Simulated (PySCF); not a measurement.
C5H6O, SMILES C=C[C@H]1C=CO1.

Geometry: ωB97X-D3(BJ)/def2-SVP. The structure was generated by enumeration; whether it is a known compound was not checked. Other conformers were not sampled.

Level of theory: PBE/def2-TZVP in PySCF.

Isolated molecule, no solvent.

Computed frontier levels, gap, dipole moment and polarisability:
```
Property                                                                                                        Value
---------------------------------------------------------------------------------------------  ----------------------
highest occupied level                                                                                       -5.41 eV
lowest empty level                                                                                           -1.00 eV
orbital gap                                                                                                   4.41 eV
dipole moment                                                                                                  1.11 D
quadrupole, principal values (traceless, Buckingham form, about the centre of nuclear charge)   -4.60, 0.16, 4.44 D·Å
mean static polarisability                                                                       61.0 bohr³ (9.04 Å³)
polarisability, principal values                                                               46.6, 62.9, 73.6 bohr³
```
